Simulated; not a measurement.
All-electron atom: Pa II in [Rn] 5f1 7s2 7p1 (not the ground configuration). Method: Dirac Kohn-Sham, PBE, spin-unpolarised, spherical densities, point nucleus; open shells are shared between the two j in proportion to 2j + 1; computed with a radial shooting solver on a logarithmic mesh with Libxc functionals.

Spin-orbit splittings of the eigenvalues, e(l+1/2) - e(l-1/2), with zeta = 2 splitting/(2l+1) and mean radii in bohr:

shell	occ.	splitting (eV)	zeta (eV)	<r> j=l-1/2	<r> j=l+1/2
2p	6	3628	2418	0.04660	0.05670
3p	6	833.4	555.6	0.1406	0.1588
3d	10	169.9	67.98	0.1370	0.1424
4p	6	216.0	144.0	0.3242	0.3605
4d	10	39.83	15.93	0.3579	0.3688
4f	14	10.27	2.933	0.3596	0.3651
5p	6	50.35	33.57	0.7112	0.7899
5d	10	7.461	2.984	0.8884	0.9163
5f	1	0.8165	0.2333	1.420	1.453
6p	6	8.855	5.903	1.652	1.861
7p	1	1.208	0.8054	4.203	4.679

Timing: the calculation behind this took 0.22 s of wall time on one thread (processor not recorded).
